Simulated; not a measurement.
Coupled-cluster diagnostics for the cluster PAu₄⁻.

Geometry of the singlet (B3LYP-D4/def2-SVPD):

```xyz
5

P    -0.485   -1.477   -0.598
Au    1.053    2.661   -0.295
Au   -0.919   -1.846    1.641
Au    1.498   -0.174   -0.200
Au   -1.147    0.835   -0.547
```

In the def2 sets Au takes a core potential; there is no spin–orbit coupling. Correlated methods freeze 5 core orbitals; core or outer-core shells of Au are correlated, in sets that lack core-valence functions. No other spin state of charge -1 was run. Another isomer (singlet) lies 0.60 eV lower at PBE0-D4/def2-TZVPD; other spin states weren't run for this one.

**Question.** Estimate the CCSD(T) correlation energy, the shares of MP2 and (T), T1 and the reference's ⟨S²⟩ for: charge -1, singlet, own geometry in def2-SVPD; and the rough time on 4 threads of Arm Neoverse V2 on a shared host.

**Answer.** 
```json
{"state": "charge -1, singlet, own geometry", "basis": "def2-SVPD", "correlation (eV)": "-44.422", "MP2 share (%)": "105.0", "(T) share (%)": "4.0", "T1": "0.030", "⟨S²⟩ (pure)": "0.00 (0.00)", "wall time": "5 min", "remarks": "restricted SCF unstable"}
```
Customary marks for T1 are 0.02 (closed shells), 0.045 (open shells) and about 0.05 (3d metals). T1 exceeds 0.02 in 1 of 1 rows and 0.045 in 0; the higher it lies, the less the single-reference result can be trusted.
